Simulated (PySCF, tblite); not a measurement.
Isomers of C7H11FO, one GFN2-xTB conformer each. Single-point energies are computed at PBE0/pcSseg-1 (PySCF, gas phase, no added dispersion term), electronic only.

Question: Rank them by PBE0/pcSseg-1 energy, lowest first (kcal/mol).
A. `[CH3:1][C:2]1([CH3:3])[CH2:4][C@:5]1([CH3:6])[C:7](=[O:8])[F:9]` with C4–C5–C7–O8 -18°
B. `[CH2:1]=[CH:2][CH2:3][C:4]([CH3:5])([CH3:6])[C:7](=[O:8])[F:9]` with C1–C2–C3–C4 -118°, C2–C3–C4–C5 53°, C3–C4–C7–O8 -10°
C. `[OH:1][CH2:2][C@@H:3]1[CH:4]=[CH:5][CH2:6][CH2:7][C@@H:8]1[F:9]` with H–O1–C2–C3 176°, O1–C2–C3–C4 -69°, C2–C3–C4–C5 -136°, C4–C5–C6–C7 -18°, C5–C6–C7–C8 48°, C6–C7–C8–F9 60°
D. `[CH3:1][C@@H:2]1[C@@H:3]([CH3:4])[CH2:5][C@H:6]1[C:7](=[O:8])[F:9]` with C5–C6–C7–O8 14°, C1–C2–C3–C4 112°, C2–C3–C5–C6 10°, C3–C5–C6–C7 -125°, C1–C2–C6–C5 130°
E. `[CH3:1][C:2]1([C:3](=[O:4])[F:5])[CH2:6][CH2:7][CH2:8][CH2:9]1` with C1–C2–C3–O4 120°, C1–C2–C6–C7 -117°, C2–C6–C7–C8 -30°, C6–C7–C8–C9 42°, C7–C8–C9–C2 -38°
F. `[CH3:1][O:2]/[CH:3]=[CH:4]\[CH2:5]/[C:6]([CH3:7])=[CH:8]\[F:9]` with C1–O2–C3–C4 172°, C3–C4–C5–C6 107°, C4–C5–C6–C7 -63°
G. `[CH3:1][CH2:2][C:3](=[CH:4][C:5](=[O:6])[F:7])[CH2:8][CH3:9]` with C1–C2–C3–C4 6°, C3–C4–C5–O6 4°, C2–C3–C8–C9 95°
H. `[CH3:1][CH2:2][C@@:3]1([CH3:4])[CH2:5][C@H:6]1[C:7](=[O:8])[F:9]` with C1–C2–C3–C4 64°, C5–C6–C7–O8 21°
I. `[CH3:1][CH2:2]/[C:3]([CH3:4])=[C:5](\[CH3:6])[C:7](=[O:8])[F:9]` with C1–C2–C3–C4 -81°, C3–C5–C7–O8 2°
J. `[CH2:1]=[CH:2][C@:3]([F:4])([CH2:5][CH3:6])[C:7]([CH3:8])=[O:9]` with C1–C2–C3–F4 -3°, C2–C3–C5–C6 179°, C2–C3–C7–C8 -109°

Answer: E (0.0), G (12.5), I (13.9), D (14.9), H (15.6), A (15.8), B (19.1), C (28.4), J (30.1), F (55.8).

As drawn, the lowest has a C=O bond and a quaternary carbon, which the highest lacks; the highest has a C=C bond outside aromatic rings, which the lowest lacks. Neighbours under 2.5 kcal/mol apart (CCC(=CC(=O)F)CC and CC/C(C)=C(\C)C(=O)F; CC/C(C)=C(\C)C(=O)F and C[C@@H]1[C@@H](C)C[C@H]1C(=O)F; C[C@@H]1[C@@H](C)C[C@H]1C(=O)F and CC[C@@]1(C)C[C@H]1C(=O)F; CC[C@@]1(C)C[C@H]1C(=O)F and CC1(C)C[C@]1(C)C(=O)F; others) can change places with a better method, another conformer or zero-point energy. GFN2-xTB itself gives, in the same order: 0.0, 21.4, 20.1, 12.9, 17.9, 17.6, 29.0, 25.7, 38.3, 48.4. Both levels put the same isomer lowest; measured from each level's own lowest isomer, the values differ by up to 9.9 kcal/mol (C=CCC(C)(C)C(=O)F: 29.0 against 19.1).

Which frontier levels, dipoles and rotational constants go with these structures?

```tsv
SMILES	HOMO (eV, PBE0/pcSseg-1)	LUMO (eV)	dipole (D)	A, B, C (MHz)
CC1(C(=O)F)CCCC1	-8.64	-0.24	3.19	2463, 1339, 1226
CCC(=CC(=O)F)CC	-7.99	-1.64	4.45	1946, 1177, 787.7
CC/C(C)=C(\C)C(=O)F	-7.48	-1.54	4.25	2666, 1092, 837.6
C[C@@H]1[C@@H](C)C[C@H]1C(=O)F	-8.63	-0.35	3.46	2413, 1187, 932.7
CC[C@@]1(C)C[C@H]1C(=O)F	-8.44	-0.42	3.67	2206, 1267, 1084
CC1(C)C[C@]1(C)C(=O)F	-8.14	-0.38	3.60	2371, 1403, 1106
C=CCC(C)(C)C(=O)F	-7.69	-0.41	3.00	2400, 1170, 1025
OC[C@@H]1C=CCC[C@@H]1F	-7.04	0.58	0.74	2728, 1255, 1001
C=C[C@](F)(CC)C(C)=O	-7.26	-0.85	1.25	1807, 1509, 1216
CO/C=C\C/C(C)=C\F	-6.40	0.47	3.12	3909, 694.0, 631.7
```

What happens when harmonic zero-point energies from GFN2-xTB frequencies are added?

| SMILES | ZPE (kcal/mol) | electronic (kcal/mol) | with ZPE (kcal/mol) |
| --- | --- | --- | --- |
| CC1(C(=O)F)CCCC1 | 105.5 | 0.0 | 0.0 |
| CCC(=CC(=O)F)CC | 103.5 | 12.5 | 10.5 |
| CC/C(C)=C(\C)C(=O)F | 103.1 | 13.9 | 11.5 |
| C[C@@H]1[C@@H](C)C[C@H]1C(=O)F | 104.4 | 14.9 | 13.8 |
| CC[C@@]1(C)C[C@H]1C(=O)F | 103.9 | 15.6 | 13.9 |
| CC1(C)C[C@]1(C)C(=O)F | 103.4 | 15.8 | 13.7 |
| C=CCC(C)(C)C(=O)F | 102.7 | 19.1 | 16.3 |
| OC[C@@H]1C=CCC[C@@H]1F | 104.6 | 28.4 | 27.5 |
| C=C[C@](F)(CC)C(C)=O | 101.9 | 30.1 | 26.5 |
| CO/C=C\C/C(C)=C\F | 102.0 | 55.8 | 52.3 |

The zero-point energies span 3.6 kcal/mol. The lowest isomer stays, but the order above it changes.

Wall time of the runs with 20 atoms in the input, where recorded: PBE0/pcSseg-1 NMR shielding in PySCF (10 runs), 28 s to 1.9 min each. They ran on one thread of various AMD EPYC, Arm Neoverse and Intel Xeon processors (where recorded). The times give a sense of scale. Some hosts were shared, so the times are rough.
